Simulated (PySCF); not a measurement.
An unknown is described by computed data only.

Formula: C7H10Ge.

- Polarisability: 109.1 au [wB97X-D/def2-SVPD]
- UV, strongest line: among the 10 lowest singlet transitions: S9 at 7.07 eV (175 nm, f = 0.278) [TDDFT wB97X-D/def2-SVPD]
- Valence photoelectron: vertical ionisation energy: 8.53 eV [ΔSCF wB97X-D/def2-SVPD]
- Couplings: largest of the computed one-bond spin–spin couplings (means over like bonds): 13C–1H +178.9 (×2), 13C–1H +171.9, 13C–1H +166.7 (×2), 13C–1H +162.3, 13C–1H +133.5 (×3), 13C–13C +71.5, 13C–13C +66.6 (×2), 13C–13C +57.6 Hz [B3LYP/pcJ-1 (pcSseg-1 on Ge), spin–dipole term left out]
- Rotational structure: rotational constants A, B, C: 2.935, 1.107, 0.989 GHz [PBE0-D3(BJ)/def2-SVP]
- 13C NMR: chemical shifts (computed TMS as zero) by class: 156.6 (2 C), 156.1 (1 C), 140.2 (2 C), 136.0 (1 C), 26.8 (1 C) ppm [GIAO CAM-B3LYP/pcSseg-1]

The electronic properties come from PySCF, for the isolated species, density fitting. Levels stand in brackets. One conformer (not necessarily the lowest) at the PBE0-D3(BJ)/def2-SVP geometry, without solvent, vibrations or thermal averaging. Relativistic effects, spin–orbit coupling among them, are left out although an element past zinc is present. NMR classes are plain means over equivalent atoms (diastereotopic ones count apart unless rotation or inversion swaps them), as if these changed places fast.

Question: Propose a structure and show how it fits.

Answer: Numbering: `[CH2:1]=[C:2]([CH3:3])[GeH:4]1[CH:5]=[CH:6][CH:7]=[CH:8]1`. 7 carbons fall into 5 classes; from least to most shielded: alkene CH carbon [C6/C7] (156.6 ppm, 2 C, up to 3.4 ppm apart in this geometry), fully substituted alkene carbon [C2] (156.1 ppm), alkene CH carbon [C5/C8] (140.2 ppm, 2 C, up to 3.6 ppm apart in this geometry), terminal =CH2 carbon [C1] (136.0 ppm), allylic carbon [C3] (26.8 ppm). The couplings run between: +178.9 Hz, alkene CH carbon [C5] and its hydrogen (with 1 like pair); +171.9 Hz, terminal =CH2 carbon [C1] and its hydrogen; +166.7 Hz, alkene CH carbon [C6] and its hydrogen (with 1 like pair); +162.3 Hz, terminal =CH2 carbon [C1] and its hydrogen; +133.5 Hz, allylic carbon [C3] and its hydrogen (with 2 like pairs); +71.5 Hz, terminal =CH2 carbon [C1] and fully substituted alkene carbon [C2]; +66.6 Hz, alkene CH carbon [C5] and alkene CH carbon [C6] (with 1 like pair); +57.6 Hz, alkene CH carbon [C6] and alkene CH carbon [C7]. The first electron is taken from the HOMO, whose largest Löwdin shares are 0.26 on an alkene CH carbon, 0.25 on an alkene CH carbon, 0.19 on an alkene CH carbon and 0.18 on an alkene CH carbon. The optimised geometry has point group C1 and is an asymmetric top. Structure: `C=[C](C)[GeH]1[CH]=CC=[CH]1`. Computed isomers that give other values at the same levels: `CC#C[C@H]1C=C[CH2][GeH2]1` (rotational constant A: 2.562 GHz; this holds for the one conformer computed); `C=CC#C/C=[C](\C)[GeH3]` (rotational constant A: 5.789 GHz; this holds for the one conformer computed); `C=C(C)[C]1=CC=[CH][GeH2]1` (rotational constant A: 2.507 GHz; this holds for the one conformer computed). The assignments are read from this structure; whether some other isomer fits the data as well wasn't checked. NMR values of atoms bound to Ge lack the spin–orbit term that these neighbours bring.

Conformer computed: `[CH2:1]=[C:2]([CH3:3])[GeH:4]1[CH:5]=[CH:6][CH:7]=[CH:8]1`: C1–C2–Ge4–C5 1°.

Time and hardware: 7 timed runs behind this (inputs of 18 atoms) took 68 s to 6.9 min of wall time each (median 3.7 min), on one thread of Arm Neoverse N1 or Arm Neoverse V1 (where recorded). Among them: CAM-B3LYP/pcSseg-1 NMR shielding, 84 s; PBE0-D3(BJ)/def2-SVP geometry optimisation (4 runs), 68 s to 6.9 min each; TDDFT wB97X-D/def2-SVPD, 5.5 min. The times give a sense of scale, and aren't a controlled comparison. Some hosts were shared with other jobs, which can slow a run.
